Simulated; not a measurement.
Reactions of `C[S][Mg][F]`.

Gas-phase electronic energies from the program, PBE0-D4/def2-TZVP geometries. CBS: MP2 limit from def2 TZ/QZ plus the TZ coupled-cluster correction, frozen cores. This one scheme is used for every species, atoms too. DFT in def2-TZVPP. Open shells (•) are unrestricted, without spin–orbit coupling. Spin–orbit coupling would lower the free atoms: a little for C, F, S. Bonds to Ge, Mg are less sure, by a few kJ/mol each and by 10 to 20 or more in all where they break to atoms, as the def2 sets lack core-valence functions. Scalar relativity is left out up to krypton. One conformer a species, not always the lowest.

| reaction | MP2/CBS(def2) (kJ/mol) | PBE0-D4 (kJ/mol) |
| --- | --- | --- |
| `C[S][Mg][F]` + `[F][Ge][SH]` → `C[S][Ge][F]` + `[F][Mg][SH]` | -21 | -22 |
| `C[S][Mg][F]` + `C[S][GeH2][Cl]` → `C[S][Mg][S]C` + `[F][GeH2][Cl]` | 66 | 57 |
| `C[S][Mg][F]` + CH₃OH → `C[O][Mg][F]` + CH₃SH | -7 | 4 |
| `C[S][Mg][F]` → C• + F• + 3 H• + Mg (atom) + S• | 2436 | 2347 |
| `C[S][Mg][F]` + CH₃SH → `C[S][Mg][S]C` + H–F | 60 | 58 |
| `C[S][Mg][F]` + HCl → `C[S][Mg][Cl]` + H–F | -25 | -27 |
| `C[S][Mg][F]` + `O=C=[N][AlH][Cl]` → `C[S][MgH]` + `O=C=[N][Al]([F])[Cl]` | 10 | 3 |
| `C[S][Mg][F]` + NH₃ → `C[S][Mg][NH2]` + H–F | 119 | 121 |
| `C[S][Mg][F]` → F• + `C[S][Mg]`• | 638 | 559 |
| `C[S][Mg][F]` + `N[SiH](Cl)[Si](N)(Cl)Cl` → `C[S][Mg][Cl]` + `N[SiH](F)[Si](N)(Cl)Cl` | -52 | -55 |

Give the CCSD(T)/CBS values in the same order. (Estimate.)

The calculation gave: -21, 59, -5, 2372, 60, -24, 5, 119, 607, -58 kJ/mol.

Largest T1 diagnostic: 0.015, for `[F][Ge][SH]`.

Wall-clock times of runs on species here (2 to 12 atoms): PBE0-D4/def2-TZVPP single point (21 runs), 0.15 to 5.5 s each on 2 to 4 threads, plus one NVIDIA H100 GPU for 2 of the runs; PBE0-D4/def2-TZVP vibrational analysis (19 runs), 1.2 s to 2.8 min each on 2 to 4 threads. They ran on various AMD EPYC, Arm Neoverse and Intel Xeon processors (where recorded). Some hosts and some GPUs were shared, and the program was a development build.
